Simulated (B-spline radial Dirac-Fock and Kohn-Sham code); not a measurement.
# Binding energies of No³⁵⁺

System: nobelium as No³⁵⁺ in the configuration 1s2 2s2 2p6 3s2 3p6 3d10 4s2 4p6 4d10 4f14 5s2 5p5; nuclear rms radius 5.8989 fm (A = 259).

Input file task.json (cfg lists n, l and occupation; rrms is the nuclear radius in fm):

```json
{"items": [{
  "Z": 102,
  "q": 35,
  "cfg": [[1, 0, 2], [2, 0, 2], [2, 1, 6], [3, 0, 2], [3, 1, 6], [3, 2, 10], [4, 0, 2], [4, 1, 6], [4, 2, 10], [4, 3, 14], [5, 0, 2], [5, 1, 5]],
  "A": 259,
  "rrms": 5.8989,
  "do": ["binding"]
}]}
```

Command: `python xray_run.py task.json out`

Method: ΔSCF Dirac-Fock with Breit, self-energy and vacuum polarisation, finite nucleus, configuration average. Computed with a radial atomic solver. Electron correlation is not included. Energies are counted from the vacuum level. Subshells whose hole state is unreliable or did not converge are left out.

All terms are in eV, carry their sign (relaxation lowers the binding energy) and add up to the binding energy; ⟨r⟩ is the mean radius of the orbital in the initial state.

```
subshell  −ε (Koopmans)  relaxation    Breit      QED  binding energy  ⟨r⟩ (bohr)
       K       151532.0      -97.52  -694.22  -372.11        150368.1       0.012
      L1        30604.5      -51.37   -91.73   -66.13         30395.3       0.048
      L2        29640.7      -58.01  -151.79    -8.99         29421.9       0.038
      L3        23146.8      -49.54   -73.66    -9.43         23014.2       0.050
      M1         8885.6      -23.50   -19.47   -15.48          8827.2       0.125
      M2         8443.8      -25.30   -32.24    -2.58          8383.6       0.117
      M3         6889.6      -20.98   -14.84    -2.68          6851.1       0.137
      M4         6212.3      -24.81   -13.94     0.96          6174.6       0.118
      M5         5920.2      -23.46    -9.43     0.28          5887.5       0.124
      N1         3219.4       -6.16    -5.25    -4.33          3203.7       0.268
      N2         3011.3       -6.44    -8.56    -0.63          2995.7       0.265
      N4         2247.9       -5.26    -3.04     0.30          2239.9       0.294
      N5         2169.7       -4.79    -1.87     0.12          2163.2       0.304
      N6         1746.7       -5.85    -0.84     0.31          1740.3       0.283
      N7         1724.6       -5.58    -0.29     0.23          1718.9       0.288
      O1         1496.6       -0.75    -1.75    -1.39          1492.7       0.514
    O2,3         1306.7       -0.63    -1.67    -0.21          1304.2       0.577
```

For the deepest level, K (1s), the Breit terms make up -0.462 % of the binding energy, QED -0.247 % and orbital relaxation -0.065 %.

Spin-orbit splittings: 2p 6407.7 eV, 3p 1532.6 eV, 3d 287.0 eV, 4d 76.71 eV, 4f 21.34 eV.

Going to the tabulated ground configuration of the next ion removes an electron from O2,3 (5p), computed at 1304.2 eV. NIST lists 1260 ± 60 eV as the ionisation energy of this species (theoretical), -44.16 eV from the computed value, within the stated uncertainty.
